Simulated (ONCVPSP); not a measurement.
# plutonium, ONCV: configuration errors across variants

| Item | Value |
| --- | --- |
| Element | plutonium (Pu) |
| Generator | ONCVPSP 4.0.1 |
| Type | optimised norm-conserving Vanderbilt (ONCV) |
| Functional | PBE |
| Relativity | scalar-relativistic |
| Frozen core | [Xe] 4f14 5d10 |
| Valence charge | 16 |
| Reference configuration | 5f6 6s2 6p6 7s2 |
| Partial waves | 6s+7s: rc 2.00 bohr, ncon 5, nbas 8, qcut 5.1 1/bohr, 2 projectors; 6p: rc 2.80 bohr, ncon 5, nbas 10, qcut 4.6 1/bohr, 2 projectors, debl 0.9 Ha; d scattering state at 0.02 Ha: rc 2.25 bohr, ncon 4, nbas 9, qcut 3.7 1/bohr, 1 projector; 5f: rc 1.25 bohr, ncon 5, nbas 8, qcut 8.3 1/bohr, 2 projectors, debl 1.3 Ha |
| Local potential | polynomial inside 1.15 bohr (lpopt 4, dvloc0 6 Ha) |
| Core correction | Teter function fitted to the true core (icmod 2), fcfact 0.4 |

In the d channel the program set the typed energies aside and used 0.050 Ha.

All-electron excitation energies from the reference (eV): (1) 5f6 6s2 6p6 7s1 6.329; (2) 5f6 6s2 6p6 7s0 18.049; (3) 5f6 6s2 6p6 7s1 7p1 3.006.

A true bound ghost makes a file unfit for plane-wave use even where its test errors are small: the radial tests pick states by their node count and pass the ghost by.

Errors AE − PS in meV (a dash: test not solved or not reliable):

| change | (1) | (2) | (3) | bound ghosts | GHOST(+) flags above zero |
| --- | --- | --- | --- | --- | --- |
| base | -4.3 | -12 | -2.0 | none | s, p, f |
| f: rc 0.9; local potential polynomial inside 0.90 bohr (lpopt 4, dvloc0 6 Ha) | – | – | – | s, p, d, f | f |
| f: rc 1; local potential polynomial inside 1.00 bohr (lpopt 4, dvloc0 6 Ha) | -4.1 | -11 | -2.0 | s, f | p, f |
| f: rc 1.12; local potential polynomial inside 1.12 bohr (lpopt 4, dvloc0 6 Ha) | -4.3 | -12 | -2.0 | none | s, p, f |
| f: rc 1.2 | -4.3 | -12 | -2.0 | none | s, p, f |
| f: rc 1.34 | -4.3 | -12 | -2.0 | none | s, p |
| f: rc 1.46 | -4.2 | -12 | -2.0 | none | s, p |
| f: rc 1.56 | -4.2 | -12 | -2.0 | none | s, p |
| f: rc 1.8 | -4.1 | -11 | -1.9 | none | s, p |

(1) Give the same row for: f: rc 1.72.

Answers

(1) -4.1, -11, -1.9; bound ghosts: none; GHOST(+) flags above zero: s, p.

Cost: 9 timed runs behind this needed 5 to 5.5 s of wall time each (median 5.4 s), on one thread (processor not recorded).
